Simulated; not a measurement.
Results of a calculation; reference values are marked as such.
F, configuration [He] 2s2 2p5. Code: a radial shooting solver on a logarithmic mesh with Libxc functionals. Model: scalar-relativistic Kohn-Sham, B86b exchange with PBE correlation, spin-polarised, spherical densities, point nucleus; open shells are filled with parallel spins first.

Local quantities along the radius. ELF = 1/(1 + alpha^2) is the electron localisation function; alpha = (tau - tau_W)/tau_unif compares the Pauli kinetic energy density with that of the uniform gas (summed over spins); s = |grad rho|/(2 (3 pi^2)^(1/3) rho^(4/3)) is the reduced gradient; 4 pi r^2 rho is in e/bohr; r v_xc is r times the local exchange-correlation potential of spin up (hartree bohr). tau is taken from the large components.

r (bohr),ELF,alpha,s,4 pi r^2 rho,r v_xc
0.007704,1.000,0.004349,0.4093,0.2960,-0.09229
0.008548,1.000,0.004433,0.4102,0.3588,-0.09817
0.009485,1.000,0.004529,0.4114,0.4342,-0.1046
0.01052,1.000,0.004640,0.4129,0.5244,-0.1117
0.01177,1.000,0.004778,0.4150,0.6412,-0.1201
0.01306,1.000,0.004927,0.4174,0.7709,-0.1287
0.01449,1.000,0.005099,0.4202,0.9245,-0.1381
0.01608,1.000,0.005299,0.4234,1.106,-0.1482
0.01799,1.000,0.005550,0.4275,1.336,-0.1602
0.01996,1.000,0.005824,0.4319,1.587,-0.1722
0.02215,1.000,0.006145,0.4369,1.877,-0.1853
0.02457,1.000,0.006523,0.4426,2.212,-0.1993
0.02749,1.000,0.007011,0.4497,2.625,-0.2156
0.0305,1.000,0.007555,0.4572,3.060,-0.2318
0.03384,1.000,0.008211,0.4657,3.546,-0.2490
0.03755,1.000,0.009008,0.4754,4.084,-0.2672
0.042,1.000,0.01007,0.4872,4.715,-0.2878
0.04661,1.000,0.01131,0.4999,5.344,-0.3079
0.05171,1.000,0.01286,0.5142,6.004,-0.3286
0.05738,1.000,0.01484,0.5306,6.679,-0.3499
0.06367,1.000,0.01741,0.5493,7.350,-0.3715
0.07122,1.000,0.02109,0.5726,8.040,-0.3946
0.07902,0.999,0.02572,0.5975,8.619,-0.4158
0.08768,0.999,0.03207,0.6261,9.106,-0.4361
0.09729,0.998,0.04096,0.6590,9.469,-0.4550
0.1088,0.997,0.05491,0.7001,9.683,-0.4734
0.1207,0.995,0.07423,0.7442,9.693,-0.4878
0.134,0.989,0.1035,0.7946,9.504,-0.4993
0.1487,0.978,0.1488,0.8514,9.118,-0.5074
0.1663,0.951,0.2277,0.9189,8.501,-0.5121
0.1845,0.892,0.3481,0.9846,7.780,-0.5129
0.2047,0.773,0.5426,1.047,6.975,-0.5112
0.2272,0.581,0.8491,1.093,6.156,-0.5080
0.2541,0.358,1.338,1.100,5.345,-0.5033
0.2819,0.217,1.902,1.040,4.737,-0.4956
0.3128,0.149,2.394,0.9035,4.327,-0.4811
0.3471,0.133,2.552,0.7101,4.149,-0.4698
0.3883,0.166,2.245,0.5046,4.220,-0.4975
0.4308,0.251,1.728,0.3735,4.495,-0.5618
0.478,0.392,1.244,0.3149,4.906,-0.6274
0.5304,0.553,0.8982,0.3123,5.369,-0.6841
0.5886,0.684,0.6796,0.3435,5.794,-0.7340
0.6583,0.773,0.5414,0.3969,6.112,-0.7794
0.7305,0.820,0.4687,0.4561,6.213,-0.8121
0.8106,0.845,0.4290,0.5217,6.094,-0.8348
0.8994,0.855,0.4120,0.5934,5.757,-0.8469
1.006,0.854,0.4135,0.6795,5.185,-0.8478
1.116,0.843,0.4317,0.7705,4.517,-0.8373
1.239,0.821,0.4673,0.8757,3.782,-0.8161
1.374,0.785,0.5237,0.9998,3.043,-0.7847
1.537,0.726,0.6146,1.161,2.300,-0.7409
1.706,0.648,0.7369,1.346,1.700,-0.6928
1.893,0.547,0.9104,1.574,1.205,-0.6402
2.1,0.428,1.157,1.861,0.8181,-0.5867
2.349,0.296,1.541,2.259,0.5132,-0.5319
2.606,0.190,2.064,2.746,0.3172,-0.4857
2.892,0.111,2.833,3.396,0.1865,-0.4433
3.209,0.059,3.996,4.284,0.1039,-0.4021
3.589,0.027,5.989,5.643,0.05171,-0.3560
3.983,0.012,9.062,7.486,0.02521,-0.3105
4.419,0.005,14.33,10.22,0.01139,-0.2636

On this mesh the ELF has minima near r = 0.35 bohr, which separate the shells, and maxima near 0.90 (0.85).

The calculation behind this took 0.12 s on one thread (processor not recorded).
